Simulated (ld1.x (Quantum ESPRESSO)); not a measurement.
**Plane-wave convergence, TM potential for Mn**

* Element: Mn (Z = 25)
* Generator: ld1.x (Quantum ESPRESSO) 7.5
* Type: norm-conserving Troullier–Martins (Kleinman–Bylander form)
* Functional: LDA (PZ)
* Relativity: scalar-relativistic
* Frozen core: [Ar]
* Valence charge: 7
* Reference configuration: 3d5 4s1 4p1
* Partial waves: 4p (bound): rc 2.20 bohr; 3d (bound): rc 1.50 bohr; 4s (bound): rc 1.75 bohr
* Local potential: the s channel
* Core correction: a·sin(br)/r model core inside 1.30 bohr

The pseudo-atom Hamiltonian at the reference potential is diagonalised in spherical Bessel functions j_l(qr) that vanish at 20 bohr, with q² up to the cutoff. All-electron valence levels (Ry): 4p -0.1649, 3d -0.6292, 4s -0.4621.

Q: How do the lowest levels (Ry) of each channel move with the cutoff, and are there ghosts?

A:

```json
{"cutoff (Ry)": "8", "p #1": "-7.1631", "p #2": "-0.1595", "p #3": "0.0243", "d #1": "0.0292", "s #1": "-0.4276", "s #2": "-0.0213", "f #1": "0.0942", "Σ f·Δε (mRy)": "3331.7"}
{"cutoff (Ry)": "15", "p #1": "-23.5250", "p #2": "-0.1632", "p #3": "0.0239", "d #1": "0.0291", "s #1": "-0.4422", "s #2": "-0.0233", "f #1": "0.0942", "Σ f·Δε (mRy)": "3313.2"}
{"cutoff (Ry)": "30", "p #1": "-32.3051", "p #2": "-0.1647", "p #3": "0.0236", "d #1": "0.0273", "s #1": "-0.4602", "s #2": "-0.0259", "f #1": "0.0942", "Σ f·Δε (mRy)": "3284.2"}
{"cutoff (Ry)": "45", "p #1": "-37.4087", "p #2": "-0.1649", "p #3": "0.0236", "d #1": "-0.0787", "s #1": "-0.4615", "s #2": "-0.0260", "f #1": "0.0942", "Σ f·Δε (mRy)": "2752.9"}
{"cutoff (Ry)": "60", "p #1": "-39.1520", "p #2": "-0.1649", "p #3": "0.0236", "d #1": "-0.4661", "s #1": "-0.4617", "s #2": "-0.0261", "f #1": "0.0942", "Σ f·Δε (mRy)": "816.0"}
{"cutoff (Ry)": "90", "p #1": "-40.0400", "p #2": "-0.1649", "p #3": "0.0236", "d #1": "-0.6239", "s #1": "-0.4620", "s #2": "-0.0261", "f #1": "0.0942", "Σ f·Δε (mRy)": "26.4"}
{"cutoff (Ry)": "140", "p #1": "-40.3750", "p #2": "-0.1649", "p #3": "0.0236", "d #1": "-0.6290", "s #1": "-0.4621", "s #2": "-0.0261", "f #1": "0.0942", "Σ f·Δε (mRy)": "1.0"}
{"cutoff (Ry)": "200", "p #1": "-40.4081", "p #2": "-0.1649", "p #3": "0.0236", "d #1": "-0.6291", "s #1": "-0.4621", "s #2": "-0.0261", "f #1": "0.0942", "Σ f·Δε (mRy)": "0.2"}
{"cutoff (Ry)": "400", "p #1": "-40.4148", "p #2": "-0.1649", "p #3": "0.0236", "d #1": "-0.6292", "s #1": "-0.4621", "s #2": "-0.0261", "f #1": "0.0942", "Σ f·Δε (mRy)": "0.0"}
```

Result: ghost state, extra bound levels that the all-electron valence spectrum of the same l lacks: p at -549.9 eV (a true bound ghost makes a file unfit for plane-wave use); 10 mRy is reached at 100 Ry and 1 mRy at 160 Ry.

Its largest configuration-test error is -2110 meV.

The run behind this took 3.3 s (wall time) on one thread (processor not recorded).
